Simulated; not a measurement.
Zn2+, configuration [Ar] 3d10. All-electron calculation, scalar-relativistic Kohn-Sham, TASK exchange with Perdew-Wang LDA correlation, spin-unpolarised, spherical densities, finite nucleus; meta-GGA in the generalised Kohn-Sham scheme; Fermi nuclear charge, rms radius 3.9283 fm. Program: a radial shooting solver on a logarithmic mesh with Libxc functionals.

Unscreened Slater integrals over Kohn-Sham orbitals (cm^-1).

| integral | value |
|---|---|
| F0(3d,3d) | 237180 |
| F2(3d,3d) | 108630 |
| F4(3d,3d) | 67369 |
| F0(3d,3p) | 254780 |
| F2(3d,3p) | 119430 |
| G1(3d,3p) | 147810 |
| G3(3d,3p) | 89413 |
| F0(3d,3s) | 259700 |
| G2(3d,3s) | 111900 |
| F0(3d,2p) | 334200 |
| F2(3d,2p) | 64633 |
| G1(3d,2p) | 48648 |
| G3(3d,2p) | 27625 |
| F0(3p,3p) | 276980 |
| F2(3p,3p) | 137890 |
| F0(3p,3s) | 282590 |
| G1(3p,3s) | 186600 |
| F0(3p,2p) | 377730 |
| F2(3p,2p) | 75214 |
| G0(3p,2p) | 29099 |
| G2(3p,2p) | 30618 |
| F0(3s,3s) | 288710 |
| F0(3s,2p) | 385560 |
| G1(3s,2p) | 31561 |
| F0(2p,2p) | 1010100 |
| F2(2p,2p) | 476580 |

The calculation behind this took 0.09 s of wall time on one thread (processor not recorded).
